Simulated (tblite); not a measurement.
All values are computed: GFN2-xTB (tblite) harmonic vibrations without scaling, gas phase. The method is semi-empirical: single wavenumbers can be off by several per cent or more. Modes of hydrogen on silicon can be 10 to 20 % off. One conformer each. Thermal functions are those of the rigid rotor and harmonic oscillator, without mixing of conformers.

Question: Order these by their ideal-gas entropy at 500 K and 1 bar, highest first (J/(mol K)).
A. `ClC1=C[C+]1I`
B. `CC[O+](CC)[Al-]([Br])([Br])[Br]`
C. `[Se]=[Ge]` [singlet]
D. `FC(F)/C=C\[S-]`
E. `C=C[Si@@H]1C[C@H]1N(C)C`
F. `C=C(C=O)[SiH2]S[SiH3]`

Answer: B (649.6), F (547.7), E (536.5), D (396.2), A (375.7), C (266.3).

```
                         SMILES  atoms  mass (u)  symmetry number  modes under 300 cm⁻¹  ZPE (kJ/mol)  S translation (J/(mol K))  S rotation  S vibration      S     Cp
CC[O+](CC)[Al-]([Br])([Br])[Br]     19    337.81                1                    14         365.3                      192.2       144.5        312.8  649.6  258.7
          C=C(C=O)[SiH2]S[SiH3]     15    147.98                1                     7         244.0                      181.9       131.1        234.7  547.7  223.8
        C=C[Si@@H]1C[C@H]1N(C)C     21    127.08                1                     8         455.1                      180.0       128.6        227.9  536.5  257.4
                 FC(F)/C=C\[S-]      9    108.99                1                     3         138.2                      178.1       122.3         95.8  396.2  130.9
                    Clc1c[c+]1I      6    198.88                1                     2          67.0                      185.6       126.5         63.5  375.7   96.6
                      [Ge]=[Se]      2    153.84                1                     0           2.5                      182.4        76.6          7.4  266.3   36.5
```

Entropies and Cp are for 500 K and 1 bar.

Run times: 5 of the runs behind this (GFN2-xTB harmonic vibrations; inputs of 2 to 21 atoms) took 0.01 to 2.4 s of wall time each (median 1 s), on 1 to 2 threads of various AMD EPYC, Arm Neoverse and Intel Xeon processors. The hosts were shared with other jobs, which can slow a run.
